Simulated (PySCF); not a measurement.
Finite-field polarisability of Tc²⁺ (technetium, charge +2)

[Kr] 4d5, high-spin 6S determinant. Calculation: PySCF 2.14, in aug-cc-pwCVDZ-PP with ECP28MDF (6s6p5d3f, 70 functions); scalar relativity through the core potential. Frozen: 4s2 4p6. Energy changes in a uniform field (μhartree):

```json
{"axis": "x", "F (au)": "0.005", "HF": "-100.830", "MP2": "-101.625", "CCSD": "-101.802", "CCSD(T)": "-102.024"}
{"axis": "x", "F (au)": "0.01", "HF": "-403.464", "MP2": "-406.655", "CCSD": "-407.365", "CCSD(T)": "-408.256"}
```

(1) Derive α along x at CCSD(T) from the two fields.

(2) And the mean polarisability at each level?

A double-zeta set is small for polarisabilities.

Answers

(1) With ΔE = −αF²/2 − γF⁴/24, α = −(16 ΔE(F) − ΔE(2F))/(6F²) = 8.161 bohr³.

(2) HF 8.065, MP2 8.129, CCSD 8.143, CCSD(T) 8.161 bohr³.
